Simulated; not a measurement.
## Two structures, one formula

Two relaxed structures of C₂H₂OTe, singlet (PBE0-D4/def2-TZVP; forces vanish, vibrations not checked).

A:

C1  (1.688, 0.131, -0.114)
C2  (0.631, -0.289, 0.273)
O3  (-0.478, -0.747, 0.736)
Te4  (-2.126, -0.597, -0.412)
H5  (2.629, 0.493, -0.445)
H6  (-2.343, 1.008, -0.039)
(Å)

B:

| atom | x (Å) | y (Å) | z (Å) |
| --- | --- | --- | --- |
| C1 | 1.7876 | 0.4046 | 0.0270 |
| C2 | 0.6895 | -0.2130 | 0.3115 |
| O3 | -0.2954 | -0.7899 | 0.5962 |
| Te4 | -2.2552 | -0.6797 | -0.4644 |
| H5 | 2.4975 | -0.0507 | -0.6517 |
| H6 | 1.9792 | 1.3803 | 0.4553 |

Computed with an electronic-structure code (basis: def2-TZVPP); correlated methods freeze the cores. Filled d shells of the heavier atoms are correlated. Core potentials replace the inner electrons of the atoms past krypton. The def2 sets are not built for correlating such inner shells, so the correlated values are less sure here. B3LYP uses VWN-RPA correlation.

Question: Which structure is lower at CCSD(T), and by how much? (An estimate is asked for; the value comes from the calculation.)

Answer: The calculation gives: B, by 6.75 kcal/mol (electronic energy, against the other). By their contacts, A is C₂H₂OTe ([CH][C][O][TeH]) and B is C₂H₂OTe ([CH2][C][O][Te]).

All methods give the same order:

| method | E(B) − E(A) (kcal/mol) |
| --- | --- |
| PBE-D4 | -8.93 |
| r2SCAN-D4 | -8.65 |
| PBE0-D4 | -8.91 |
| B3LYP-D4 | -9.81 |
| wB97M-V | -10.13 |
| HF | -16.78 |
| MP2 | -3.98 |
| CCSD | -7.69 |
| CCSD(T) | -6.75 |

No T1 diagnostic of these runs exceeds 0.016. The restricted Hartree–Fock reference is unstable towards an unrestricted one at one or more of these structures.

Labels in which every atom is bracketed show which atoms are joined, not bond orders.

For scale, one of the runs: CCSD(T)/def2-TZVPP, 171 basis functions, launched by `dft run in.yaml --threads 2 --pin off --events-out ev --progress --plain --max-ram 4352MiB`. The run took 67 s on 2 CPU threads of an Intel Xeon Platinum 8259CL (shared host), with 1.8 GiB of host memory at its peak.
